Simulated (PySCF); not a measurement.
Steps of a relaxation of [Nd(CO3)]+

[Nd(CO3)]+ (singlet in the valence; each metal's 4f electrons, 3 of them, lie in its core potential, out of spins and levels). PySCF 2.14.0, RKS PBE0, Nd lcecp-1-SVP with ECP49, O def2-SVP, C def2-SVP; non-relativistic Hamiltonian with scalar-relativistic core potentials where named; density fitting; no spin-orbit coupling. Origin of the start: template. Columns: position (Å) and force (eV/Å). Energies are counted from the last step; some of the 8 steps are shown. Forces carry noise of the integration grid, about 0.01 to 0.03 eV/Å.

Run from Python with OMP_NUM_THREADS=2. Where DIIS fails, smearing, a level shift and second-order steps follow.
It took 23 s on 2 threads of Arm Neoverse V1 (shared host), from the converged density of the start.

```xyz
5
step 0  E = 2.634 eV
Nd    0.0000    0.0000   -0.8678     0.00    0.00    6.17
O     1.1000    0.0000    1.4022     0.38    0.00   -4.14
O    -1.1000    0.0000    1.4022    -0.38    0.00   -4.14
C     0.0000    0.0000    2.0822     0.00    0.00    5.40
O     0.0000    0.0000    3.3322     0.00    0.00   -3.28
```

```xyz
5
step 2  E = 0.170 eV
Nd    0.0000    0.0000   -0.4831     0.00    0.00   -1.19
O     1.0947    0.0000    1.2157    -0.02    0.00    1.84
O    -1.0947    0.0000    1.2157     0.02    0.00    1.84
C     0.0000    0.0000    2.1303     0.00    0.00   -4.99
O     0.0000    0.0000    3.2725     0.00    0.00    2.51
```

```xyz
5
step 5  E = 0.000 eV
Nd    0.0000    0.0000   -0.4928     0.00    0.00   -0.07
O     1.0979    0.0000    1.2510     0.00    0.00    0.05
O    -1.0979    0.0000    1.2510     0.00    0.00    0.05
C     0.0000    0.0000    2.0839     0.00    0.00    0.05
O     0.0000    0.0000    3.2580     0.00    0.00   -0.08
```

Question: Where does the relaxation end?

Answer: It converges at step 7 in C2v:
```xyz
5
step 7  E = 0
Nd    0.0000    0.0000   -0.4943
O     1.0978    0.0000    1.2519
O    -1.0978    0.0000    1.2519
C     0.0000    0.0000    2.0841
O     0.0000    0.0000    3.2576
```

Question: How did the contacts change?

Answer: 
```
     contact  start (Å)  end (Å)
Nd1–O2 (CO3)      2.522    2.063
```


An lcecp potential fixes the number of 4f electrons, so in runs with it no electron can move into or out of that shell.
